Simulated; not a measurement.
Th16+, 74 electrons, occupied as [Xe] 4f14 5d6. Calculated with a radial shooting solver on a logarithmic mesh with Libxc functionals: non-relativistic Kohn-Sham, TPSS, spin-polarised, spherical densities, point nucleus; open shells are filled with parallel spins first (spin-orbit coupling, left out, can overturn this in heavy ions); meta-GGA in the generalised Kohn-Sham scheme; relativity is left out, which matters for an element this heavy.

Normalised radial functions P(r) = r R(r), r in bohr:

r,5p down,5d down
0.0006368,0.0007,0.0000
0.0007295,0.0010,0.0000
0.0008291,0.0013,0.0000
0.0009499,0.0016,0.0000
0.001088,0.0021,0.0000
0.001247,0.0028,0.0000
0.001429,0.0036,0.0000
0.001637,0.0047,0.0000
0.00186,0.0060,0.0001
0.002131,0.0078,0.0001
0.002442,0.0101,0.0001
0.002797,0.0131,0.0002
0.003205,0.0168,0.0003
0.003672,0.0216,0.0005
0.004173,0.0273,0.0007
0.004781,0.0349,0.0010
0.005477,0.0443,0.0015
0.006275,0.0561,0.0022
0.00719,0.0706,0.0033
0.008237,0.0882,0.0047
0.009362,0.1081,0.0067
0.01073,0.1330,0.0097
0.01229,0.1621,0.0140
0.01408,0.1953,0.0199
0.01613,0.2320,0.0282
0.01833,0.2688,0.0388
0.021,0.3084,0.0539
0.02406,0.3457,0.0741
0.02757,0.3765,0.1004
0.03158,0.3953,0.1342
0.03618,0.3956,0.1762
0.04113,0.3726,0.2235
0.04712,0.3175,0.2812
0.05398,0.2263,0.3443
0.06185,0.0988,0.4081
0.07085,-0.0584,0.4650
0.08118,-0.2304,0.5046
0.09226,-0.3841,0.5145
0.1057,-0.5085,0.4830
0.1211,-0.5591,0.3967
0.1387,-0.5068,0.2500
0.159,-0.3391,0.0478
0.1807,-0.0881,-0.1761
0.207,0.2351,-0.4177
0.2371,0.5455,-0.6183
0.2717,0.7574,-0.7283
0.3113,0.7959,-0.7071
0.3566,0.6229,-0.5357
0.4053,0.2814,-0.2479
0.4643,-0.2035,0.1501
0.532,-0.7086,0.5760
0.6095,-1.1187,0.9507
0.6983,-1.3464,1.2037
0.8,-1.3574,1.2910
0.9093,-1.1984,1.2226
1.042,-0.9206,1.0266
1.193,-0.6154,0.7621
1.367,-0.3565,0.4988
1.567,-0.1769,0.2849
1.795,-0.0737,0.1393
2.04,-0.0270,0.0604
2.337,-0.0075,0.0205
2.677,-0.0016,0.0056

5p down: eigenvalue -440.02 eV, 3 radial nodes at r = 0.0675, 0.188, 0.440 bohr, <r> = 0.787 bohr, 90 % of the charge inside 1.11 bohr. 5d down: eigenvalue -353.83 eV, 2 radial nodes at r = 0.164, 0.442 bohr, <r> = 0.852 bohr, 90 % of the charge inside 1.21 bohr.

The calculation behind this took 0.23 s of wall time on one thread (processor not recorded).
